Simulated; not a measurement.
Consider the substitution at a C–O bond: `FCCOC(F)(F)F` + `CC(O)F` → `CC(F)OCCF` + `OC(F)(F)F`.

Program: an electronic-structure code. Geometries: PBE0-D4/def2-TZVP. ΔE: electronic, gas phase. CCSD(T)/CBS adds triple-zeta CCSD(T) − MP2 to the extrapolated MP2 energy (def2 sets, frozen cores). Functionals use def2-TZVPP. B3LYP here is the variant with VWN-RPA as its local correlation; programs differ in this. Each species was taken in one conformer, which may not be the lowest.

```
             level  ΔE (kJ/mol)  difference from CCSD(T)/CBS
            PBE-D4         -7.2                         -1.6
         r2SCAN-D4         -6.1                         -0.5
           PBE0-D4         -6.9                         -1.3
          B3LYP-D4         -6.4                         -0.8
           ωB97X-V         -5.3                          0.3
           ωB97M-V         -5.6                          0.0
            B2PLYP         -6.1                         -0.5
               PBE         -6.6                         -1.0
            r2SCAN         -5.8                         -0.2
              PBE0         -6.3                         -0.7
             B3LYP         -5.5                          0.1
     HF/def2-TZVPP         -3.9                          1.7
    MP2/def2-TZVPP         -7.3                         -1.7
SCS-MP2/def2-TZVPP         -6.2                         -0.6
   CCSD/def2-TZVPP         -5.9                         -0.3
CCSD(T)/def2-TZVPP         -6.5                         -0.9
     HF/def2-QZVPP         -3.6                          2.0
    MP2/def2-QZVPP         -6.8                         -1.2
SCS-MP2/def2-QZVPP         -5.7                         -0.1
      HF/CBS(def2)         -3.6                          2.0
     MP2/CBS(def2)         -6.5                         -0.9
    CCSD/CBS(def2)         -5.1                          0.5
       CCSD(T)/CBS         -5.6                            0
```

Largest T1 diagnostic among the species: 0.011.

CCSD(T)/CBS has its own doubt, a few kJ/mol and more with outer-core shells, so smaller differences from it don't rank the levels.

Wall times of runs on species here (6 to 15 atoms): PBE0-D4/def2-TZVPP single point (4 runs), 1.6 to 10 s each on 2 threads, plus one NVIDIA H100 GPU for 2 of the runs; B3LYP-D4/def2-TZVPP single point (4 runs), 2.4 to 9.6 s each on 2 threads, plus one NVIDIA H100 GPU for 2 of the runs; B97M-V/def2-TZVPP single point (2 runs), 3.9 to 19 s each on 2 threads; PBE0-D4/def2-TZVP vibrational analysis (2 runs), 60 s to 3.9 min each on 2 threads. They ran on AMD EPYC 7R13 or Intel Xeon at 2.5 GHz (where recorded). Some hosts and some GPUs were shared, so the times are rough. The program was a development build.
